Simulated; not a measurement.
All-electron atom: the bismuth ion Bi4+ in [Xe] 4f14 5d(3/2: 3, 5/2: 6) 6s2 (not the ground configuration). Method: Dirac Kohn-Sham, BLYP, spin-unpolarised, spherical densities, finite nucleus; Fermi nuclear charge, rms radius 5.5211 fm; computed with a radial shooting solver on a logarithmic mesh with Libxc functionals.

Normalised radial functions P(r) = r R(r) (large component), r in bohr:

```
   r/bohr * 4f7/2, o 5p1/2, + 6s1/2 (the largest magnitude, 1.54, reaches the edge; | marks zero, & curves that meet)
0.0009372                             &+
  0.00125                             &+
 0.001681                             &+
 0.002259                             *&
 0.003014                             *&
 0.004052                             *o+
 0.005404                             *o+
 0.007265                             * &
  0.00969                             * +o
  0.01303                             *+  o
  0.01752                             &    o
  0.02336                            +*     o
  0.03141                           + *     o
  0.04189                          +  *    o
  0.05632                           + |*o
  0.07512                          o  +  *
    0.101                     o       |  +  *
   0.1358                     o       |   +     *
   0.1811                             o+               *
   0.2435                         +   |        o             *
   0.3248                        +    |           o              *
   0.4366                             |&                       *
   0.5824               o             |      +           *
    0.783       o                     |      +   *
    1.053           o              +  |    *
    1.404                 +  o        |*
    1.888              +           o  *
    2.518                   +         &
    3.385                         +   &
    4.515                            +&
     6.07                             &
```

4f7/2: eigenvalue -196.09 eV, 0 radial nodes, <r> = 0.444 bohr, 90 % of the charge inside 0.702 bohr. 5p1/2: eigenvalue -159.43 eV, 3 radial nodes at r = 0.0620, 0.184, 0.448 bohr, <r> = 0.880 bohr, 90 % of the charge inside 1.26 bohr. 6s1/2: eigenvalue -52.711 eV, 5 radial nodes at r = 0.0183, 0.0741, 0.191, 0.428, 0.976 bohr, <r> = 1.93 bohr, 90 % of the charge inside 2.74 bohr.

Run time: the run behind this needed 0.22 s (wall time) on one thread (processor not recorded).
